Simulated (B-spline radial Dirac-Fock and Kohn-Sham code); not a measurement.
Scattering functions of Rf⁶⁸⁺

System: Rf⁶⁸⁺, 1s2 2s2 2p6 3s2 3p6 3d10 4s2 4p6 (predicted ground configuration).

Input file task.json (cfg lists n, l and occupation; rrms is the nuclear radius in fm):

```json
{"items": [{
  "Z": 104,
  "q": 68,
  "cfg": [[1, 0, 2], [2, 0, 2], [2, 1, 6], [3, 0, 2], [3, 1, 6], [3, 2, 10], [4, 0, 2], [4, 1, 6]],
  "A": 267,
  "rrms": 5.9532,
  "do": ["scatter"],
  "s": [0.0, 0.05, 0.1, 0.15, 0.2, 0.25, 0.3, 0.35, 0.4, 0.45, 0.5, 0.6, 0.7, 0.8, 0.9, 1.0, 1.1, 1.2, 1.4, 1.6, 1.8, 2.0, 2.5, 3.0, 3.5, 4.0, 5.0, 6.0],
  "pz": [0, 0.1, 0.14, 0.21, 0.3, 0.43, 0.62, 0.9, 1.3, 1.9, 2.7, 3.9, 5.6, 8.1, 12.0, 17.0, 24.0, 35.0, 50.0, 73.0, 100.0],
  "hv_scatter": [1000, 2000, 8047.8, 10000, 20000, 50000, 100000, 1000000]
}]}
```

Run with: `python xray_run.py task.json out`

Level of theory: relativistic Hartree-Fock (Dirac-Fock) wave functions, averaged over the configuration; a radial B-spline solver. f₀ is the Fourier transform of the spherical electron density, S the Waller-Hartree incoherent function, and s = sin θ/λ.

```csv
s (Å⁻¹),f₀,S
0,36.000,0.000
0.05,35.984,0.017
0.1,35.934,0.066
0.15,35.853,0.148
0.2,35.739,0.262
0.25,35.594,0.406
0.3,35.418,0.580
0.35,35.212,0.781
0.4,34.976,1.009
0.45,34.713,1.260
0.5,34.424,1.533
0.6,33.770,2.136
0.7,33.027,2.801
0.8,32.207,3.511
0.9,31.324,4.250
1,30.391,5.006
1.1,29.423,5.768
1.2,28.433,6.528
1.4,26.433,8.023
1.6,24.476,9.463
1.8,22.624,10.837
2,20.916,12.135
2.5,17.346,14.992
3,14.636,17.285
3.5,12.489,19.175
4,10.694,20.842
5,7.936,23.745
6,6.237,26.110
```

f₀ starts at the number of electrons, 36, and has fallen to half at s ≈ 2.41 Å⁻¹. The sum of ⟨r²⟩ over the electrons is 0.8910 bohr².

Values without a named source are computed, but for edge energies of neutral atoms, which are taken from tables.
